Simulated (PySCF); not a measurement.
C₉H₁₁, charge +1, singlet, at a GFN2-xTB geometry (a state made from the parent by changing its charge). Base run: PySCF with DF-CAMB3LYP/def2-SVP.

Here is a job for PySCF.
```python
from pyscf import gto, scf, dft

mol = gto.M(
    atom='''
C    -0.79934073    2.70015023   -0.40966888
C    -0.41640179    1.40659339   -0.21340944
C    -1.39458688    0.38299316    0.02756603
C    -1.01167587   -0.92325683    0.22600443
C    -1.99528289   -2.01170796    0.47846546
C     0.36250764   -1.22454049    0.18578823
C     1.36247301   -0.26172591   -0.04621793
C     2.79150871   -0.67792023   -0.07039299
C     0.97256782    1.04257523   -0.24385437
H    -1.83930093    2.99061929   -0.38994724
H    -0.07674694    3.48173590   -0.59204349
H    -2.43787190    0.66048195    0.04973633
H    -1.90960154   -2.78164773   -0.28684968
H    -3.01330568   -1.63493882    0.48191826
H    -1.79426237   -2.48581031    1.43798280
H     0.66664538   -2.25190914    0.34166140
H     2.95255257   -1.42686105   -0.84434928
H     3.44830619    0.16551947   -0.25897682
H     3.06789174   -1.13102363    0.88048321
H     1.70507933    1.81487052   -0.42529872
''',
    basis='def2-svp',
    charge=1,
    verbose=5,
)

mf = dft.RKS(mol)
mf.xc = 'camb3lyp'
mf = mf.density_fit(auxbasis='def2-universal-jkfit')
mf.kernel()
```

Each row names what was changed in the base input (with any setting that the change needs).

```csv
change,ΔE vs base (µEh),grid points,electrons on the grid
base,0.0,234952,64.00011
grids.level = 1,5.1,73816,64.00030
grids.level = 4,6.5,430264,64.00000
grids.prune = dft.gen_grid.treutler_prune,-1.4,202304,64.00012
"grids.atom_grid = (99, 590)",6.6,647376,64.00000
grids.radi_method = mura_knowles,0.2,222856,64.00011
grids.prune = off,-0.1,369952,64.00012
"grids.atom_grid = (30, 110)",-23.3,49224,64.00083
"grids.atom_grid = (150, 974)",6.3,1617960,64.00000
"grids.atom_grid = (75, 302)",0.0,290280,64.00011
grids.radi_method = gauss_chebyshev,0.0,228256,64.00011
```
